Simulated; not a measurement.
The numbers below are computed, except where a source is named.
Ta+, 72 electrons, occupied as [Xe] 4f14 5d2 6s2 (not the ground configuration). Code: a radial shooting solver on a logarithmic mesh with Libxc functionals. Model: Dirac Kohn-Sham, BP86, spin-unpolarised, spherical densities, finite nucleus; open shells are shared between the two j in proportion to 2j + 1; Fermi nuclear charge, rms radius 5.3507 fm.

Normalised radial functions P(r) = r R(r) (large component), r in bohr:

r          4f5/2   4f7/2    5d5/2
0.002045  0.0000  0.0000   0.0000
0.003279  0.0000  0.0000   0.0001
0.005215  0.0000  0.0000   0.0003
0.00836   0.0000  0.0000   0.0011
0.0133    0.0002  0.0002   0.0040
0.02115   0.0012  0.0011   0.0130
0.0339    0.0063  0.0057   0.0391
0.05392   0.0280  0.0261   0.0968
0.08644   0.1098  0.1044   0.1830
0.1375    0.3378  0.3259   0.2009
0.2204    0.7801  0.7615  -0.0091
0.3505    1.2080  1.1913  -0.3011
0.5575    1.2006  1.1974  -0.1699
0.8938    0.7623  0.7720   0.3866
1.422     0.3145  0.3259   0.7376
2.279     0.0743  0.0799   0.6143
3.625     0.0085  0.0098   0.2849
5.811     0.0003  0.0003   0.0564
9.242     0.0000  0.0000   0.0034

4f5/2: eigenvalue -35.659 eV, 0 radial nodes, <r> = 0.633 bohr, 90 % of the charge inside 1.06 bohr. 4f7/2: eigenvalue -33.675 eV, 0 radial nodes, <r> = 0.644 bohr, 90 % of the charge inside 1.08 bohr. 5d5/2: eigenvalue -11.983 eV, 2 radial nodes at r = 0.217, 0.655 bohr, <r> = 2.05 bohr, 90 % of the charge inside 3.22 bohr.

Time and hardware: the run behind this needed 0.22 s (wall time) on one thread (processor not recorded).
